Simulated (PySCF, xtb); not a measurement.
Ga(F)(Me)2(OH2) (C₂H₈FGaO), SMILES O.[F][Ga]([CH3])[CH3] (of its parts, which are bonded in the computed structure), neutral, multiplicity 1.

GFN2-xTB (xtb) at its own geometry gives an orbital gap of 5.23 eV and a dipole moment of 3.04 D.

The structure is a stationary point at PBE0-D3(BJ)/def2-SVP.

Problem. What does B3LYP/def2-TZVP (PySCF) give? (The exact figures need the calculation; the answer reports its results.)

Solution. gap 7.15 eV (levels -7.41 and -0.26 eV), dipole 2.66 D.
